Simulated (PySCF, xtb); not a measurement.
2,2-difluorooxete (C₃H₂F₂O), SMILES FC1(F)C=CO1.

GFN2-xTB in xtb at its own geometry gives an orbital gap of 4.62 eV and a dipole moment of 3.30 D.

Geometry: B3LYP-D3(BJ)/def2-SVP.

### Question
What does M06-2X/def2-TZVP run with PySCF give? (An estimate is asked for; the answer gives what the named calculation found.)

### Answer
gap 9.10 eV (levels -8.86 and 0.23 eV), dipole 2.85 D.
